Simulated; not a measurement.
Input (PBE0/def2-TZVPD):

Input:
```yaml
crystal:
  periodic: [false, false, false]
  atoms:
    - {symbol: Hg, position_ang: [0.00000000, 0.00000000, 0.00000000]}
    - {symbol: Cl, position_ang: [0.00000000, 0.00000000, 2.27953453]}
    - {symbol: Cl, position_ang: [-0.00000000, -0.00000000, -2.27953453]}
basis:
  gaussian:
    orbitals: def2-TZVPD
hamiltonian:
  xc: {name: PBE0}
total_charge: 1
magnetization: {spin_polarized: true, initial_magnetization: 1}
output: {forces: true}
```

End of the output:

```
WARN dft: RAYON_NUM_THREADS=1 ignored (pool sized by the plan → 1); use --threads N
Functional definition: PBE0
integrals: 0.07 GiB planned
1067 factors; their error is unknown
mean field: 0.80 GiB planned
mean field evaluation 1: about -29193.8010 eV, gradient 4.3e1 eV
mean field evaluation 2: about -29167.6141 eV, gradient 8.9e1 eV
mean field evaluation 4: about -29205.1282 eV, gradient 3.9e0 eV
mean field evaluation 8: about -29205.3065 eV, gradient 1.1e-1 eV
mean field evaluation 16: about -29205.3066 eV, gradient 3.2e-5 eV
mean field evaluation 32: about -29204.9875 eV, gradient 6.4e0 eV
mean field -29205.30657099 eV, -1073.2752204159 hartree, gradient 2.7e-5 eV, S^2 0.757177; 5 other end points of the search recorded, 0 dependent functions left out
the calculation of the forces begins
reference -29205.30661846 eV, -1073.2752221605 hartree; 27, 26 occupied and 111, 112 virtual orbitals, 1067 factors
Total energy: -29205.30661846 eV, -1073.2752221605 hartree
Atom 0 at     0.000000     0.000000     0.000000 Å, force     0.000000    -0.000000     0.000000 eV/Å
Atom 1 at     0.000000     0.000000     2.279535 Å, force    -0.000000     0.000000    -0.422970 eV/Å
Atom 2 at    -0.000000    -0.000000    -2.279535 Å, force    -0.000000     0.000000     0.422970 eV/Å
Dipole moment:    -0.000000    -0.000000     0.000000 e Å
```
